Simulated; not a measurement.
A nudged elastic band was laid between two geometries of ClGaH2 + H (5 atoms, charge 0, multiplicity 2).

Method: UKS PBE0-D4/def2-SVP.

```
movable images  : 9
climbing image  : yes
spring          : 5.0 eV/Å²
optimiser       : quadratic models (default)
start path      : through a guess of the saddle point
force threshold : 0.05 eV/Å
iteration limit : 50
end points      : relaxed
```

First end point:

```xyz
5
Properties=species:S:1:pos:R:3
Ga 0.004 0.000 -0.249
Cl 0.027 -0.002 1.908
H 1.407 0.000 -0.928
H -1.412 0.000 -0.898
H -0.027 0.001 5.247
```

Last end point:

```xyz
5
Properties=species:S:1:pos:R:3
Ga -0.001 0.000 -0.444
Cl 0.001 0.000 3.361
H 1.382 0.000 -1.243
H -1.384 0.000 -1.242
H 0.001 0.000 4.649
```

What changes between the two ends?

Bonds broken: Ga1–Cl2. Bonds formed: Cl2–H5. ClGaH2 + H becomes ClH + GaH2.

Give the energies along the band, and the barrier.

It converged. The highest image is number 5 of 0 to 10, 0.67 eV above the first end and 0.41 eV above the last; the last end lies 0.26 eV above the first. A vibrational analysis at the climbing image gives 2 clearly imaginary modes (522i, 343i cm⁻¹): a point of higher order. A lower path may pass nearby, or the ends, which weren't checked, may share the extra mode.

| image | path coordinate (Å) | energy (eV) | Ga1–Cl2 (Å) | Cl2–H5 (Å) |
| --- | --- | --- | --- | --- |
| 0 | 0.00 | 0.00 | 2.16 | 3.34 |
| 1 | 0.30 | 0.00 | 2.16 | 3.00 |
| 2 | 0.61 | 0.02 | 2.15 | 2.67 |
| 3 | 0.91 | 0.09 | 2.15 | 2.33 |
| 4 | 1.21 | 0.29 | 2.20 | 1.94 |
| 5 | 1.52 | 0.67 | 2.44 | 1.52 |
| 6 | 1.81 | 0.47 | 2.77 | 1.33 |
| 7 | 2.10 | 0.35 | 3.03 | 1.30 |
| 8 | 2.40 | 0.29 | 3.28 | 1.29 |
| 9 | 2.69 | 0.26 | 3.54 | 1.29 |
| 10 | 2.98 | 0.26 | 3.80 | 1.29 |

What is the geometry of the highest image?


```xyz
5
Properties=species:S:1:pos:R:3:forces:R:3
Ga 0.000 0.000 0.027 0.00 0.00 0.00
Cl 0.000 0.000 2.463 0.00 0.00 0.00
H 1.403 0.000 -0.697 0.00 0.00 0.00
H -1.403 0.000 -0.698 0.00 0.00 0.00
H 0.001 0.000 3.985 0.00 0.00 0.00
```

The run took 5.4 min on 1 thread of AMD EPYC 7R43 64-Core Processor (Zen 3), on a shared host, peak memory 0.19 GiB.
